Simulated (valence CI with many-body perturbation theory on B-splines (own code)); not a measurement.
# Lr XCVIII in brief

Method: valence CI with perturbative core correlation (CI+MBPT): four valence electrons over a frozen Dirac-Fock core [He], radial functions for each j: 11 s, 11 p, 9 d, 7 f, 5 g, 2 h, 1 i, with the one-electron correlation potential Σ1 (screened to all orders), the two-electron term Σ2, the three-electron term Σ3, Breit, model QED; selected single and double excitations, second order for the rest (own B-spline code, finite nucleus).

The last digits are not significant, and no measured levels were compared; by estimate large intervals hold to a few tenths of a per cent, small ones and those within an open d or f shell to about a per cent. Among the levels kept, up to 260 cm⁻¹ of a level comes from second order outside the variational space, and about a tenth of that is noise between levels of different J, which matters for small intervals.

Levels are named by their leading jj configuration (3d3/2^4 stands for four electrons in 3d with j = 3/2), which in mixed levels can hold well under half, so a name can repeat and another be missing.

Rates and lifetimes use the calculated energies. Strong lines usually hold to 10 to 20 %, long lifetimes can be off by a factor of two.

Problem. What is the ground level?

Solution. (2s^2 2p1/2^2) J=0, composition 67 % 2s2 2p2 3P + 33 % 2s2 2p2 1S.

Problem. Name the longest-lived excited levels whose lifetime is computed, and their main decay.

Solution. (2s^2 2p1/2 2p3/2) J=2 at 57329 × 10³ cm⁻¹ lives 21.6 ps, mostly by E2 to (2s^2 2p1/2^2) J=0; (2s 2p1/2^2 2p3/2) J=2 at 61493 × 10³ cm⁻¹ lives 12.1 ps, mostly by E1 to (2s^2 2p1/2 2p3/2) J=1.

Problem. How well does LS coupling describe the low levels?

Solution. Among the lowest 20 levels the leading LS term, summed over configurations, holds 69 % on average. For single configurations the figures are 69 % in LS and 100 % in jj coupling. Terms mix most in the J = 1 level at 62651 × 10³ cm⁻¹, where the leading one holds 32 %.

Problem. Where does the other parity begin?

Solution. At (2s 2p1/2^2 2p3/2) J=2, 61493 × 10³ cm⁻¹.

Problem. What are the static dipole polarisabilities of the lowest levels?

Solution. (2s^2 2p1/2^2) J=0 8.49e-06 bohr³, of which the core gives 3.81e-08.

Run time: the calculation behind this took 2.9 min of wall time on one thread of Arm Neoverse V1. The host was shared with other jobs.
